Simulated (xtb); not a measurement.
Someone meant to run GFN2-xTB (xtb 6.7.1) on C3H7Se (SMILES CC(C)[Se]), doublet, geometry from GFN2-xTB, atoms displaced at random by about 0.06 Å a coordinate.

Here is a job for xtb.
```
$ xtb mol.xyz --gfn 2 --chrg 0 --uhf 1 --opt --iterations 3 --json

# file mol.xyz
11

C     -0.57548263    -1.60235524     1.05205660
C      0.37602023    -0.48126541     0.77590511
C      1.70769258    -0.90636319     0.39110626
Se    -0.33976626     0.88451119    -0.55790897
H     -0.32073551    -2.32915885     1.80621326
H     -0.70350692    -2.25275790     0.08992407
H     -1.67245710    -1.22379431     1.21812211
H      0.30328766     0.12967852     1.70999152
H      2.16130678    -1.55282368     1.20694266
H      1.73329420    -1.53104605    -0.43088170
H      2.39543049    -0.15519083     0.21589617
```

The log (banner, timings and long lists left out):

```
          :  Broyden damping             0.4000000          :
          :  net charge                          0          :
          :  unpaired electrons                  1          :
          ...................................................

 iter      E             dE          RMSdq      gap      omega  full diag
   1    -13.2322752 -0.132323E+02  0.404E+00    4.81       0.0  T
   2    -13.2675840 -0.353088E-01  0.385E+00    4.11       1.0  T
   3    -13.2753232 -0.773923E-02  0.156E+00    4.27       1.0  T

   *** convergence criteria cannot be satisfied within 3 iterations ***

         #    Occupation            Energy/Eh            Energy/eV
      -------------------------------------------------------------
         1        2.0000           -0.7373535             -20.0644
       ...           ...                  ...                  ...
         7        2.0000           -0.5115246             -13.9193
         8        2.0000           -0.4818117             -13.1108
         9        2.0000           -0.4649939             -12.6531
        10        2.0000           -0.4552856             -12.3890
        11        2.0000           -0.4242268             -11.5438
ERROR STOP

Error termination. Backtrace:
        12        1.5823           -0.3706565             -10.0861
        13        1.4177           -0.3700249             -10.0689 (HOMO)
        14                         -0.2132002              -5.8015 (LUMO)
        15                         -0.0099110              -0.2697
        16                         -0.0009950              -0.0271
        17                          0.0182978               0.4979
        18                          0.0327526               0.8912
       ...                                ...                  ...
        28                          0.3779772              10.2853
      -------------------------------------------------------------
                  HL-Gap            0.1568247 Eh            4.2674 eV
             Fermi-level           -0.3309766 Eh           -9.0063 eV

########################################################################
[ERROR] Program stopped due to fatal error
-3- Single point calculation terminated
-2- xtb_calculator_singlepoint: Electronic structure method terminated
-1- scf: Self consistent charge iterator did not converge
########################################################################

abnormal termination of xtb
```

Why isn't this the intended calculation, and what should change?

--iterations 3 is too few SCF cycles. The run doesn't converge: `-1- scf: Self consistent charge iterator did not converge`. Mend: leave the default.
```diff
-$ xtb mol.xyz --gfn 2 --chrg 0 --uhf 1 --opt --iterations 3 --json
+$ xtb mol.xyz --gfn 2 --chrg 0 --uhf 1 --opt --json
```
The mended run converges to -13.14084 Eh.
